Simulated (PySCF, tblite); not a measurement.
Isomers of C5H10Cl2Si. Method: GFN2-xTB as coded in tblite; computed harmonic values from a numerical Hessian at the method's own geometry, unscaled. This tight-binding method is rough: wavenumbers can miss measured ones by several per cent, in bad cases by 10 to 20. Modes of hydrogen on silicon can be 10 to 20 % off. One conformer each.

Electronic energies: PBE0/pcSseg-1 single points on the GFN2-xTB geometries (PySCF, gas phase).

```tsv
SMILES	electronic energy, lowest = 0 (kJ/mol)
ClC[Si@H](Cl)CC1CC1	0.0
C[C@@H]1[SiH2]C[C@@H]1C(Cl)Cl	158.3
C=C[SiH2][C@](C)(Cl)CCl	150.0
```

Q: How do GFN2-xTB zero-point energies change the relative energies?

A: 
```
                       SMILES  ZPE (kJ/mol)  of it from modes above 1550 cm⁻¹  electronic (kJ/mol)  with ZPE, lowest = 0 (kJ/mol)  lowest mode (cm⁻¹)  rings
          ClC[Si@H](Cl)CC1CC1         358.8                             177.2                  0.0                            0.0                  35      1
      C=C[SiH2][C@](C)(Cl)CCl         345.4                             182.1                150.0                          136.6                  34      0
C[C@@H]1[SiH2]C[C@@H]1C(Cl)Cl         354.4                             170.5                158.3                          154.0                  79      1
```

The zero-point energies span 13.4 kJ/mol, from `C=C[SiH2][C@](C)(Cl)CCl` to `ClC[Si@H](Cl)CC1CC1`. The order is unchanged.

Q: And how do the electronic energies of GFN2-xTB itself compare?

A: `ClC[Si@H](Cl)CC1CC1` 0.0; `C=C[SiH2][C@](C)(Cl)CCl` 129.6; `C[C@@H]1[SiH2]C[C@@H]1C(Cl)Cl` 81.5 kJ/mol, lowest = 0. Against the energies above, taken from the same isomer `ClC[Si@H](Cl)CC1CC1`, the largest difference is 76.8 kJ/mol.

Q: What do entropy and thermal enthalpy add at 298.15 K and 1 bar (rigid rotor, harmonic oscillator, one conformer each)?

A: 
```tsv
SMILES	point group	symmetry number	S (J/(mol K))	H − H(0) (kJ/mol)	ZPE + H − H(0) − TS (kJ/mol)
ClC[Si@H](Cl)CC1CC1	C1	1	443.2	30.57	257.2
C=C[SiH2][C@](C)(Cl)CCl	C1	1	451.1	32.76	243.7
C[C@@H]1[SiH2]C[C@@H]1C(Cl)Cl	C1	1	405.3	28.24	261.8
```

Wall time of the runs with 18 atoms in the input: PBE0/pcSseg-1 NMR shielding in PySCF (3 runs), 36 s to 2.1 min each. They ran on one thread of various Arm Neoverse and Intel Xeon processors. The hosts were shared with other jobs, which can slow a run.
